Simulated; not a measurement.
Gas-phase electronic energies from the program, PBE0-D4/def2-TZVP geometries. CCSD(T)/CBS adds triple-zeta CCSD(T) − MP2 to the extrapolated MP2 energy (def2 sets, frozen cores). Functionals use def2-TZVPP.

Reaction (redistribution): `B[Si](Cl)(Cl)Cl` + `C#C[SiH2]C#N` → `C#C[Si](Cl)(Cl)Cl` + `B[SiH2]C#N`

`B[Si](Cl)(Cl)Cl`:

Z-matrix (Å, degrees):
```
Si
Cl 1 2.041
Cl 1 2.050 2 108.8
B 1 1.997 2 114.0 3 -114.9
Cl 1 2.041 2 107.5 3 117.7
H 4 1.192 1 119.9 2 30.0
H 4 1.192 1 119.9 2 -154.0
```

`C#C[SiH2]C#N`:

```xyz
8

C    -1.209    1.294   -1.416
C    -0.446    0.566   -0.834
Si    0.711   -0.532    0.023
C     0.194   -0.653    1.794
N    -0.114   -0.739    2.900
H    -1.886    1.940   -1.928
H     0.668   -1.896   -0.542
H     2.082    0.020    0.003
```

`C#C[Si](Cl)(Cl)Cl`:

Cartesian coordinates in Å:
```
C 0.626 -1.911 0.267
C 0.254 -0.777 0.108
Si -0.301 0.919 -0.129
Cl 1.035 2.197 0.701
Cl -2.107 1.175 0.753
Cl -0.463 1.314 -2.109
H 0.955 -2.916 0.408
```

`B[SiH2]C#N`:

Cartesian coordinates in Å:
```
B -1.088 0.273 -1.022
Si 0.332 0.424 0.390
C 1.057 -1.218 0.847
N 1.490 -2.253 1.111
H -1.416 -0.767 -1.503
H -1.623 1.275 -1.391
H -0.218 1.000 1.644
H 1.465 1.264 -0.077
```

| level | ΔE (eV) |
| --- | --- |
| revPBE-D4 | 0.01 |
| BLYP-D4 | 0.04 |
| r2SCAN-D4 | 0.01 |
| BHLYP-D4 | 0.03 |
| B2PLYP | 0.03 |
| BHLYP | 0.04 |
| LC-ωPBE | 0.00 |
| CCSD/CBS(def2) | 0.02 |

(1) What does CCSD(T)/CBS give? (Best estimate.)

(2) What do rigid-rotor, harmonic-oscillator terms from PBE0-D4/def2-TZVP frequencies (298.15 K, 1 bar) make of the CCSD(T)/CBS value? (An estimate is asked.)

Largest T1 diagnostic among the species: 0.014.

Results:

(1) Computed: +0.01 eV. The listed levels differ from it by 0.00, 0.03, 0.00, 0.02, 0.02, 0.03, -0.01, 0.01 eV.

(2) The program gave: ΔZPE = -0.02 eV, ΔH = 0.00 eV, ΔS = -13 J/(mol·K), ΔG = +0.04 eV.

In def2-TZVPP, CCSD(T) changes the Hartree–Fock value by −0.05 eV (the triples alone add −0.01 eV) and MP2 changes it by −0.06 eV. Leaving LDA and LC-ωPBE aside and taking each functional with its dispersion term where it has one, the values, not all of them listed here, spread over 0.06 eV, from B97M-V to BLYP-D4. LDA lies −0.03 eV from PBE without D4.

CCSD(T)/CBS has its own doubt, a few kJ/mol and more with outer-core shells, so smaller differences from it don't rank the levels.

Wall-clock times of runs on species here (7 to 8 atoms): revPBE-D4/def2-TZVPP single point (4 runs), 1.2 to 3 s each; PBE-D4/def2-TZVPP single point (4 runs), 1.5 to 3.9 s each; PBE0-D4/def2-TZVPP single point (4 runs), 2.1 to 4.3 s each; r2SCAN-D4/def2-TZVPP single point (4 runs), 2.5 to 7.5 s each; PBE0-D4/def2-TZVP relaxation (4 runs), 20 to 52 s each; PBE0-D4/def2-TZVP vibrational analysis (4 runs), 64 s to 2.3 min each. They ran on 2 to 4 threads of various Arm Neoverse and Intel Xeon processors. The hosts were shared, so the times are rough. The program was a development build.
